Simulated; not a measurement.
Values are calculated unless marked as measured or tabulated.
Dispersion coefficients C6 (hartree bohr^6) between ground-configuration atoms and ions, from the Casimir-Polder integral (3/pi) of alpha_A(iw) alpha_B(iw). Code: a radial shooting solver on a logarithmic mesh with Libxc functionals. Model: scalar-relativistic Kohn-Sham, LDA (Slater exchange, Perdew-Wang correlation), spin-polarised, spherical densities, finite nucleus; open shells are filled with parallel spins first (spin-orbit coupling, left out, can overturn this in heavy ions); Fermi nuclear charge, rms radius of each element as measured or else 0.836 A^(1/3) + 0.57 fm. Response by self-consistent Sternheimer equations with the Hartree and adiabatic LDA kernel, the relativistic mass of each level held fixed and spin-orbit coupling left out. For heavy and open-shell atoms this level of theory can miss by tens of per cent.

C6       Eu    Eu+   Eu2+   Eu3+   Eu4+   Eu5+   Eu6+
Eu     2613
Eu+    1254  616.5
Eu2+  269.3  148.3  53.95
Eu3+  191.8  108.6  42.80  34.39
Eu4+  151.9  87.09  35.61  28.79  24.21
Eu5+  127.0  73.14  30.32  24.58  20.71  17.74
Eu6+  107.0  61.82  25.90  21.05  17.76  15.23  13.08

Static polarisabilities (bohr^3): Eu ([Xe] 4f7 6s2) 168.0, Eu+ ([Xe] 4f7 6s1) 71.49, Eu2+ ([Xe] 4f7) 9.698, Eu3+ ([Xe] 4f6) 6.059, Eu4+ ([Xe] 4f5) 4.631, Eu5+ ([Kr] 4d10 4f5 5s2 5p5) 3.832, Eu6+ ([Kr] 4d10 4f5 5s2 5p4) 3.203. The combination rule 2 Ca Cb / ((alpha_b/alpha_a) Ca + (alpha_a/alpha_b) Cb) gives 28.73 for Eu3+-Eu4+, against 28.79 from the integral.

Cost: 7 timed runs behind this took 1.1 to 1.4 s of wall time each (median 1.1 s), on one thread (processor not recorded).
